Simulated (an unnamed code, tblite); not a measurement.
The dipole moment down a group: B to Ga

One atom is swapped for its congeners: C3H9B `CBCC`; C3H9Al `C[CH2][AlH][CH3]`; C3H9Ga `C[CH2][GaH][CH3]`. All are singlets with charge 0.

Shapes, held fixed at every level: PBE0-D4/def2-TZVP. Flexible molecules stand in one conformer, not always the lowest. Programs: unnamed code, tblite 0.8.0. Values in D.

```json
{"level": "GFN2-xTB", "C3H9B": "0.39", "C3H9Al": "1.36", "C3H9Ga": "1.38"}
{"level": "PBE-D4/def2-TZVPP", "C3H9B": "0.40", "C3H9Al": "0.66", "C3H9Ga": "0.61"}
{"level": "r2SCAN-D4/def2-TZVPP", "C3H9B": "0.39", "C3H9Al": "0.65", "C3H9Ga": "0.60"}
{"level": "B3LYP-D4/def2-TZVPP", "C3H9B": "0.35", "C3H9Al": "0.60", "C3H9Ga": "0.57"}
{"level": "wB97M-V/def2-TZVPP", "C3H9B": "0.37", "C3H9Al": "0.61", "C3H9Ga": "0.53"}
```

At wB97M-V/def2-TZVPP the dipole moment isn't monotonic: it is largest for Al and smallest for B (0.61 and 0.37 D). 4 of 5 levels show this order throughout; 4 agree on the largest and the smallest. Relativity is left out for Ga unless named. Magnitudes only: a dipole under 1 D may point either way.
